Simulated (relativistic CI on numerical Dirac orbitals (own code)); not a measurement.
Computed by Dirac-Coulomb-Breit CI, separate exchange-only KLI orbitals for each configuration, model QED (radiative potential, 1s self-energy scaled to tabulated hydrogen-like ionisation energies up to Z = 110 and extrapolated), unscaled Slater integrals (own radial code, finite nucleus).

The strongest absorption lines from the ground level of an ion, among the configurations computed and to levels below about 6510 eV (vacuum wavelength in nm, gf): 0.21591 (1.2), 0.21623 (0.75), 0.21779 (1.4), 0.21820 (0.7), 0.21901 (1.9), 0.23715 (1.1), 0.23780 (0.75), 0.92131 (1.6).

(1) Which ion is it?
A. Ds84+
B. Og92+
C. Og90+
D. No76+

Results:

(1) B. Og92+ has 26 electrons and the ground level 3s²3p⁶3d⁸ ³F4; the strongest line goes to 3s²3p⁵3d⁸4s ³G°5. The pattern of lines fixes the number of electrons, and along that sequence the line energies rise steadily with the charge (about as its square where n changes within one kind of shell, about linearly where n is kept but much faster in heavy ions where fine structure, which grows about as Z⁴, sets the gap, and irregularly where shells cross), which fixes Z. Configurations outside the model, such as inner-shell arrays, can give stronger lines. At this charge energies of transitions that change n are usually good to better than 1 %, and those within a shell (Δn = 0) to a few per cent.

LS names give the leading component of a level, which can be under half, so a name can repeat, a term be missing and a line seem to break the LS rules.

Cost: the calculation behind this took 1.4 s of wall time on one thread (processor not recorded).
